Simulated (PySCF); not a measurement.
**Sg(72+): ionisation energy**

Sg(72+) [Ar] 3d10 4s2 4p4 [4p1/2^2 4p3/2^2, M_J = 2] → Sg(73+) [Ar] 3d10 4s2 4p3 [4p1/2^2 4p3/2^1, M_J = 3/2], as a difference of total energies. Computed with PySCF 2.14 in an uncontracted even-tempered set (15 s from 15 bohr⁻², ratio 2.8; 14 p from 20 bohr⁻², ratio 2.8; 9 d from 35 bohr⁻², ratio 2.8; 4 f from 82 bohr⁻², ratio 3), with the two-component X2C-1e Hamiltonian. Correlated levels: [Ne] frozen; the 74 highest virtual spinors dropped. "Screened" scales the spin-orbit matrix elements by Boettger's factors to mimic the two-electron term; Breit and QED terms are absent.

```tsv
method	ionisation energy (eV)
GHF (screened spin-orbit)	5581.0
GMP2 (screened spin-orbit)	5582.0
```

Breit and QED terms and the two-electron picture change are absent.

The labels give the starting determinants; with spin-orbit coupling the two ends relaxed to ⟨J²⟩ = 6.00, ⟨L²⟩ = 3.61, ⟨S²⟩ = 1.66 and ⟨J²⟩ = 3.75, ⟨L²⟩ = 2.89, ⟨S²⟩ = 1.69.

For comparison: 5590 ± 70 eV (theoretical estimate listed by NIST; NIST Atomic Spectra Database, ionization energies).
